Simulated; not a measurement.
Frontier orbitals of CH₈InNO₃ (`C[NH2+][In-]([OH])([OH])[OH]`).

The species carries charge 0 and has multiplicity 1. Correlated methods include outer-core shells of In, which these sets cover unevenly. In takes the def2 core potential. All single points use the PBE0-D4/def2-TZVP geometry. It is one conformer, not always the lowest. Basis def2-TZVPP.

```json
{"functional": "BLYP", "HOMO (eV)": "-5.93", "LUMO (eV)": "-1.63"}
```

Q: Give HOMO and LUMO (eV) with LDA (SPW92), PBE, revPBE, r2SCAN, B97M-V, PBE0, B3LYP, r2SCANh, r2SCAN0, HSE06 (plane-wave form), BHLYP, CAM-B3LYP, LC-ωPBE, ωB97X-V, ωB97M-V. (Best estimate.)

A: The calculation gave: 
```csv
functional,HOMO,LUMO
LDA (SPW92),-6.25,-1.92
PBE,-6.02,-1.63
revPBE,-5.93,-1.50
r2SCAN,-6.37,-1.30
B97M-V,-6.44,-1.52
PBE0,-7.70,-0.74
B3LYP,-7.43,-1.09
r2SCANh,-7.01,-0.99
r2SCAN0,-7.96,-0.54
HSE06 (plane-wave form),-7.28,-1.11
BHLYP,-9.32,0.00
CAM-B3LYP,-9.21,0.11
LC-ωPBE,-10.58,1.43
ωB97X-V,-10.22,1.21
ωB97M-V,-10.18,0.89
```

B3LYP here is the variant with VWN-RPA as its local correlation; programs differ in this. LC-ωPBE has ω = 0.4 bohr⁻¹. Positive LUMOs are unbound and depend on the basis.

Wall times of runs on this molecule (14 atoms): LC-wPBE/def2-TZVPP single point, 5 s; wB97X-V/def2-TZVPP single point, 16 s; wB97M-V/def2-TZVPP single point, 24 s; PBE0-D4/def2-TZVP vibrational analysis, 7.3 min. They ran on 4 threads of Arm Neoverse V1. The hosts were shared, so the times are rough. The program was a development build.
